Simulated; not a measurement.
Gas-phase electronic energies from the program, PBE0-D4/def2-TZVP geometries. CCSD(T)/CBS is the MP2 limit (def2-TZVPP, def2-QZVPP) plus CCSD(T) − MP2 in def2-TZVPP, frozen cores. This one scheme is used for every species, atoms too. DFT in def2-TZVPP. B3LYP here is the variant with VWN-RPA as its local correlation; programs differ in this. No spin–orbit coupling; open shells (•) take unrestricted orbitals. Spin–orbit coupling would lower the free atoms: a little for C; clearly for Ge. For Ge outer-core shells are correlated without core-valence functions, so the limit isn't a true one: a few kJ/mol of doubt a bond, and 10 to 20 or more in all where bonds break to atoms. Scalar relativity is left out up to krypton. One conformer a species, not always the lowest.

Consider the atomization: `CC[NH][GeH3]` → 2 C• + Ge• + 9 H• + N•.

Problem. What is ΔE at CCSD(T)/CBS? (Estimate.)

Solution. The program gave: +4447.7 kJ/mol.

Problem. What do these levels give: LDA (SPW92), PBE-D4, B3LYP-D4, ωB97M-V, PBE-QIDH, r2SCAN, r2SCAN0, CAM-B3LYP, MP2/def2-TZVPP, CCSD/def2-TZVPP, MP2/CBS(def2), CCSD/CBS(def2)? (Estimate.)

Solution. Computed: LDA (SPW92) 5032.3, PBE-D4 4484.1, B3LYP-D4 4443.6, ωB97M-V 4440.3, PBE-QIDH 4407.3, r2SCAN 4425.7, r2SCAN0 4381.1, CAM-B3LYP 4446.7, MP2/def2-TZVPP 4354.3, CCSD/def2-TZVPP 4297.8, MP2/CBS(def2) 4452.2, CCSD/CBS(def2) 4395.7 kJ/mol.

Largest T1 diagnostic among the species: 0.010.

From PBE to PBE0 (25 % exact exchange), in def2-TZVPP and without D4, ΔE moves by −47.4 kJ/mol: exact exchange takes away binding that semilocal exchange gives to molecules. The D4 term adds +35.8 kJ/mol with B3LYP and +18.8 kJ/mol with PBE0; it sums over pairs of atoms, weighted by their polarisabilities, and B3LYP, whose exchange is more repulsive, gets the larger term. Leaving LDA and LC-ωPBE aside and taking each functional with its dispersion term where it has one, the values, not all of them listed here, spread over 138.0 kJ/mol, from BHLYP-D4 to PBE-D4. LDA lies +570.6 kJ/mol from PBE without D4, its usual overbinding.

For atomizations the MP2-based limit and the directly extrapolated one differ by several kJ/mol either way, and by 10 to 25 for some Ge, Se and Sn compounds, so smaller differences from it don't rank the levels.

Wall-clock times of runs on species here (13 atoms): LC-wPBE/def2-TZVPP single point, 4 s on 2 threads; BHLYP-D4/def2-TZVPP single point, 4.9 s on 2 threads; CCSD(T)/def2-TZVPP single point, 6 s on one NVIDIA H100 GPU, with 2 threads; B3LYP-D4/def2-TZVPP single point, 8 s on 2 threads; wB97M-V/def2-TZVPP single point, 16 s on 2 threads; PBE0-D4/def2-TZVP vibrational analysis, 75 s on one NVIDIA H100 GPU, with 2 threads. The processor was AMD EPYC 7R13. The hosts and some GPUs were shared with other jobs. The program was a development build.
